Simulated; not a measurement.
Results of a calculation; reference values are marked as such.
At39+, 46 electrons, occupied as [Kr] 4d10. Level of theory: scalar-relativistic Kohn-Sham, PBE, spin-unpolarised, spherical densities, point nucleus (a radial shooting solver on a logarithmic mesh with Libxc functionals).

Unscreened Slater integrals over Kohn-Sham orbitals (hartree).

integral,value
"F0(4d,4d)",2.4982
"F2(4d,4d)",1.2742
"F4(4d,4d)",0.86731
"F0(4d,4p)",2.4998
"F2(4d,4p)",1.2821
"G1(4d,4p)",1.5975
"G3(4d,4p)",1.0224
"F0(4d,4s)",2.5555
"G2(4d,4s)",1.2769
"F0(4d,3d)",3.2103
"F2(4d,3d)",0.93403
"F4(4d,3d)",0.46685
"G0(4d,3d)",0.29344
"G2(4d,3d)",0.37503
"G4(4d,3d)",0.29595
"F0(4p,4p)",2.5079
"F2(4p,4p)",1.3074
"F0(4p,4s)",2.5628
"G1(4p,4s)",1.7263
"F0(4p,3d)",3.1862
"F2(4p,3d)",0.90109
"G1(4p,3d)",0.28864
"G3(4p,3d)",0.29202
"F0(4s,4s)",2.6238
"F0(4s,3d)",3.2926
"G2(4s,3d)",0.30938
"F0(3d,3d)",5.9750
"F2(3d,3d)",3.0546
"F4(3d,3d)",1.9677

Timing: the calculation behind this needed 0.12 s of wall time on one thread (processor not recorded).
